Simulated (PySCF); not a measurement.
Someone meant to run PBE0/6-31G run with PySCF on C2H7BO3 (SMILES CCOB(O)O), singlet, at a GFN2-xTB geometry.

Input for PySCF:
```python
from pyscf import gto, scf, dft

mol = gto.Mole()
mol.atom = '''
    B     0.00358007    0.94078917   -0.03627497
    O     0.35223910    2.07074946   -0.71420560
    H    -0.23118648    2.82212367   -0.61747111
    O    -1.11742956    0.84713166    0.75205360
    H    -1.65363802    1.63463965    0.82691831
    O     0.84189382   -0.10755178   -0.16588391
    C     0.59971142   -1.35655157    0.45520704
    C    -0.37942245   -2.20484313   -0.34797258
    H     1.57411755   -1.85151259    0.51433405
    H     0.21032956   -1.19904386    1.46706028
    H    -0.01184711   -2.33618729   -1.36230898
    H    -0.49505395   -3.17868030    0.12020651
    H    -1.34598266   -1.70955166   -0.38648351
'''
mol.basis = '6-31g'
mol.verbose = 4
mol.build()

mf = dft.RKS(mol)
mf.xc = '25*HF + 0.75*PBE, PBE'
mf.kernel()
```

It wrote (shortened):

```
cycle= 29 E= -1621.63953877297  delta_E= -0.00141  |g|= 0.118  |ddm|= 0.0788
  HOMO = -23.1511037725902  LUMO = -10.4661439459765  gap/eV = 345.17534
cycle= 30 E= -1621.63759674425  delta_E= 0.00194  |g|= 0.167  |ddm|= 0.18
  HOMO = -23.1729791110892  LUMO = -10.5841918894379  gap/eV = 342.55835
cycle= 31 E= -1621.63972877456  delta_E= -0.00213  |g|= 0.0925  |ddm|= 0.13
  HOMO = -23.1768618281775  LUMO = -10.5825316218409  gap/eV = 342.70918
cycle= 32 E= -1621.64014261458  delta_E= -0.000414  |g|= 0.09  |ddm|= 0.0238
  HOMO = -23.1316231050949  LUMO = -10.4240770242412  gap/eV = 345.78994
cycle= 33 E= -1621.64118829955  delta_E= -0.00105  |g|= 0.182  |ddm|= 0.205
  HOMO = -23.1498957623114  LUMO = -10.5806447570884  gap/eV = 342.02674
cycle= 34 E= -1621.64511617498  delta_E= -0.00393  |g|= 0.0815  |ddm|= 0.205
  HOMO = -23.141062717731  LUMO = -10.5798322665534  gap/eV = 341.80849
cycle= 35 E= -1621.64619669295  delta_E= -0.00108  |g|= 0.0766  |ddm|= 0.067
  HOMO = -23.1267757537352  LUMO = -10.5480304935457  gap/eV = 342.28509
cycle= 36 E= -1621.65089022147  delta_E= -0.00469  |g|= 0.077  |ddm|= 0.37
  HOMO = -23.1263839357214  LUMO = -10.5558609520984  gap/eV = 342.06135
cycle= 37 E= -1621.65071714986  delta_E= 0.000173  |g|= 0.0705  |ddm|= 0.00893
  HOMO = -23.1004027734394  LUMO = -10.5595551767448  gap/eV = 341.25384
cycle= 38 E= -1621.65069932437  delta_E= 1.78e-05  |g|= 0.0564  |ddm|= 0.124
  HOMO = -23.0937172128143  LUMO = -10.6104645294344  gap/eV = 339.68661
cycle= 39 E= -1621.64940103138  delta_E= 0.0013  |g|= 0.0474  |ddm|= 0.206
  HOMO = -23.0980645546826  LUMO = -10.5943304456829  gap/eV = 340.24394
cycle= 40 E= -1621.64940503555  delta_E= -4e-06  |g|= 0.0395  |ddm|= 0.0272
  HOMO = -23.0897621476679  LUMO = -10.5635398458879  gap/eV = 340.85587
cycle= 41 E= -1621.64892914485  delta_E= 0.000476  |g|= 0.0334  |ddm|= 0.0854
  HOMO = -23.0916818168794  LUMO = -10.5812011340012  gap/eV = 340.42752
cycle= 42 E= -1621.64819113527  delta_E= 0.000738  |g|= 0.0311  |ddm|= 0.139
  HOMO = -23.0971738974573  LUMO = -10.5568024618467  gap/eV = 341.24089
cycle= 43 E= -1621.64808923635  delta_E= 0.000102  |g|= 0.0198  |ddm|= 0.0856
  HOMO = -23.1053264975547  LUMO = -10.571145123396  gap/eV = 341.07245
cycle= 44 E= -1621.64802926694  delta_E= 6e-05  |g|= 0.00799  |ddm|= 0.078
  HOMO = -23.1035927997352  LUMO = -10.5711361016439  gap/eV = 341.02552
cycle= 45 E= -1621.64803320495  delta_E= -3.94e-06  |g|= 0.00689  |ddm|= 0.0105
  HOMO = -23.1019083318749  LUMO = -10.5728927605272  gap/eV = 340.93188
cycle= 46 E= -1621.64803787623  delta_E= -4.67e-06  |g|= 0.00598  |ddm|= 0.00493
  HOMO = -23.1031172649241  LUMO = -10.5721548637604  gap/eV = 340.98486
cycle= 47 E= -1621.64804496865  delta_E= -7.09e-06  |g|= 0.00539  |ddm|= 0.00588
  HOMO = -23.1045537402978  LUMO = -10.57196114111  gap/eV = 341.02922
cycle= 48 E= -1621.64806038512  delta_E= -1.54e-05  |g|= 0.00423  |ddm|= 0.0136
  HOMO = -23.1060584089808  LUMO = -10.5717203860799  gap/eV = 341.07671
cycle= 49 E= -1621.64806700156  delta_E= -6.62e-06  |g|= 0.00362  |ddm|= 0.00934
  HOMO = -23.1065790803121  LUMO = -10.5719422717256  gap/eV = 341.08484
cycle= 50 E= -1621.64807385105  delta_E= -6.85e-06  |g|= 0.00287  |ddm|= 0.00869
SCF not converged.
SCF energy = -1621.64807385105
```

### Question
Why isn't this the intended calculation, and what should change?

### Answer
Exact exchange was typed in per cent. The run doesn't converge: `SCF not converged.`. Mend: '0.25*HF + 0.75*PBE, PBE'.
```diff
 mf = dft.RKS(mol)
-mf.xc = '25*HF + 0.75*PBE, PBE'
+mf.xc = 'pbe0'
 mf.kernel()
```
The mended run converges to -330.60467 Eh.
